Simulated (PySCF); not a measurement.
A species of formula C7H14O2 has this rotational fingerprint, computed with PBE0/pcSseg-1 in PySCF (dipole) on a GFN2-xTB geometry, gas phase:

```
Rotational constants : A = 2231, B = 1194, C = 907.7 MHz
Dipole components    : |μa| = 1.28 D, |μb| = 1.56 D, |μc| = 0.08 D
Inertial defect      : -92.97 u·Å²
κ                    : -0.57
```

**Question.** Which candidate fits, each taken in the one conformer that was computed?
A. `[CH3:1][O:2][C:3]([CH3:4])([O:5][CH3:6])[CH:7]1[CH2:8][CH2:9]1` with C1–O2–C3–C4 -56°, O2–C3–O5–C6 61°, O2–C3–C7–C8 47°
B. `[CH3:1][CH2:2][C:3](=[O:4])[O:5][C@@H:6]([CH3:7])[CH2:8][CH3:9]` with C1–C2–C3–O4 -1°, C2–C3–O5–C6 180°, C3–O5–C6–C7 84°, O5–C6–C8–C9 64°
C. `[CH3:1][CH:2]([CH3:3])[C@@H:4]([CH3:5])[CH2:6][O:7][CH:8]=[O:9]` with C1–C2–C4–C5 176°, C2–C4–C6–O7 -63°, C4–C6–O7–C8 112°, C6–O7–C8–O9 2°
D. `[CH3:1][CH2:2][C:3]([CH3:4])([CH3:5])[C:6](=[O:7])[O:8][CH3:9]` with C1–C2–C3–C4 61°, C2–C3–C6–O7 124°, C3–C6–O8–C9 -179°

**Answer.** C. It is CC(C)[C@@H](C)COC=O, an asymmetric top, point group C1. The candidates at the same level (rigid rotor, commonest isotopes):

```tsv
SMILES	A (MHz)	B (MHz)	C (MHz)	μa (D)	μb (D)	μc (D)	Δ (u·Å²)	point group	rotor
CC(C)[C@@H](C)COC=O	2231	1194	907.7	1.28	1.56	0.08	-92.97	C1	asymmetric top
CCC(=O)O[C@@H](C)CC	2785	882.5	759.7	1.01	0.77	1.36	-88.88	C1	asymmetric top
CCC(C)(C)C(=O)OC	2073	1267	1154	0.12	0.58	1.76	-204.80	C1	asymmetric top
COC(C)(OC)C1CC1	2011	1448	1251	0.21	0.01	0.21	-196.31	C1	asymmetric top
```

`CCC(=O)O[C@@H](C)CC` has B 26 % too low; `COC(C)(OC)C1CC1` has C 38 % too high; `CCC(C)(C)C(=O)OC` has C 27 % too high. No structure here is proved a minimum.

Timing: 4 timed runs behind this (PBE0/pcSseg-1 NMR shielding; inputs of 23 atoms) took 32 to 62 s of wall time each, on one thread (processor not recorded).
